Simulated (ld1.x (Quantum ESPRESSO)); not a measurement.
## titanium TM semilocal: all-electron and pseudo phase curves

titanium (Ti), norm-conserving Troullier–Martins (semilocal form), made with ld1.x (Quantum ESPRESSO) 7.5 (PBE, scalar-relativistic). Core [Ne], reference 3s2 3p6 3d3 4s1 4p0. Waves: 3s (bound): rc 1.35 bohr; 3p (bound): rc 1.20 bohr; 3d (bound): rc 1.55 bohr. Local part: the d channel. Core correction: a·sin(br)/r model core inside 1.10 bohr.

Occupied shells without a wave of their own: 4s. They enter only through the test configuration that unscreens the potential, and ld1.x also counts them in the model core charge.

The phase is arctan(r·u′/u) with u = r·R(r), unwrapped; energies in Ry, scanned from -6 to 5 Ry. A pole is an energy at which the radial function vanishes at the test radius. The pseudo phase is shifted by a multiple of π to meet the all-electron one at the reference energy, and phase errors are pseudo minus all-electron; the curves can meet again beyond the range given. Levels narrower than the energy grid can be missing from the lists of poles.

```
channel  radius (bohr)  reference energy (Ry)  poles, all-electron  poles, pseudo  unbroken range about the reference energy with phases within 0.05 rad  phase error 1 Ry above the reference energy (rad)
      s           1.70                  -4.36                -3.55          -3.56                                                              below 0.5                                             -0.003
      p           1.70                  -2.62                -1.56          -1.56                                                              below 3.9                                             -0.000
      d           1.70                  -0.14                 1.43           1.50                                                              below 3.7                                             +0.008
```

ld1.x takes every shell without a wave as core, so the model core holds the 4s electrons as well and exchange and correlation see them twice. This cancels in the reference configuration, but the file is broken for other ones, and its errors say nothing about a proper core correction.

Phases in the d channel:

```csv
E (Ry),all-electron,pseudo
-6.00,1.325,1.327
-5.48,1.313,1.315
-4.96,1.298,1.300
-4.44,1.281,1.283
-3.92,1.259,1.262
-3.40,1.232,1.235
-2.88,1.195,1.198
-2.36,1.142,1.147
-1.84,1.060,1.065
-1.32,0.911,0.917
-0.80,0.569,0.575
-0.28,-0.285,-0.285
0.24,-1.081,-1.079
0.76,-1.395,-1.388
1.28,-1.542,-1.531
1.80,-1.632,-1.617
2.32,-1.700,-1.679
2.84,-1.759,-1.730
3.36,-1.819,-1.779
3.88,-1.887,-1.829
4.40,-1.974,-1.886
4.92,-2.095,-1.955
```

The calculation behind this needed 2.5 s of wall time on one thread (processor not recorded).
